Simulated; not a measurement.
Initial-state core-level shifts of neutral thorium when its valence configuration changes from [Rn] 6d2 7s2. Method: scalar-relativistic Kohn-Sham, PBE, spin-polarised, spherical densities, finite nucleus; open shells are filled with parallel spins first (spin-orbit coupling, left out, can overturn this in heavy ions); Fermi nuclear charge, rms radius 5.7848 fm; computed with a radial shooting solver on a logarithmic mesh with Libxc functionals. Shifts are changes of the shell-averaged eigenvalues in eV (positive: less bound); the change of the density at the nucleus, which sets a Mossbauer isomer shift, is in e/bohr^3, on a base of 5.728e+06.

| valence | 3p | 4d | 4f | 5p | density at nucleus |
|---|---|---|---|---|---|
| 5f1 6d1 7s2 | +4.411 | +4.348 | +4.381 | +4.192 | -93.0 |
| 6d3 7s1 | +1.330 | +1.322 | +1.321 | +1.311 | -137.1 |
| 5f0.5 6d1.5 7s2 | +2.303 | +2.267 | +2.285 | +2.177 | -48.4 |
| 5f0.5 6d0.5 7s2 7p1 | -0.212 | -0.241 | -0.222 | -0.315 | -5.9 |
| 5f1 6d1 7p2 | +2.068 | +2.002 | +2.036 | +1.852 | -331.7 |
| 5f0.5 6d1.5 7s1 7p1 | +1.150 | +1.113 | +1.130 | +1.026 | -160.3 |
| 6d4 | +2.338 | +2.325 | +2.324 | +2.311 | -278.3 |
| 5f1 6d2 7s1 | +5.352 | +5.288 | +5.320 | +5.138 | -212.3 |

Time and hardware: 9 timed runs behind this took 0.23 to 0.26 s of wall time each (median 0.26 s), on one thread (processor not recorded).
